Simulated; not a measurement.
Computed order of ionisation of copernicium. At each step one electron was removed from each of the four highest sub-shells of the ion before, moves of one valence electron (up to charge 6) and the configuration listed by NIST were tried, and the lowest configuration was kept. Calculated with a radial shooting solver on a logarithmic mesh with Libxc functionals: scalar-relativistic Kohn-Sham, r2SCAN, spin-polarised, spherical densities, finite nucleus; meta-GGA in the generalised Kohn-Sham scheme; Fermi nuclear charge, rms radius of each element as measured or else 0.836 A^(1/3) + 0.57 fm. Open shells are filled with parallel spins first.

species	lowest configuration found	margin to the next tried (eV)	IE (eV)
Cn	[Rn] 5f14 6d10 7s2	8.604	13.328
Cn+	[Rn] 5f14 6d10 7s1	0.037	22.525
Cn2+	[Rn] 5f14 6d10	0.053	33.104
Cn3+	[Rn] 5f14 6d9	0.872	45.157
Cn4+	[Rn] 5f14 6d8	1.698	57.823
Cn5+	[Rn] 5f14 6d7	2.468	70.969
Cn6+	[Rn] 5f14 6d6	3.048	84.403
Cn7+	[Rn] 5f14 6d5	61.726	104.65
Cn8+	[Rn] 5f14 6d4	57.000	119.80
Cn9+	[Rn] 5f14 6d3	59.137	135.28
Cn10+	[Rn] 5f14 6d2	61.436	151.01
Cn11+	[Rn] 5f14 6d1	63.950	166.84
Cn12+	[Rn] 5f14	66.786	252.70
Cn13+	[Hg] 5f14 6p5	25.419	272.02

Open shells are spherical and high-spin; term and fine-structure splittings are not resolved. Spin-orbit splitting is averaged out at the scalar-relativistic level.

Run times: 15 timed runs behind this took 0.31 to 3.8 s of wall time each (median 0.32 s), on one thread (processor not recorded).
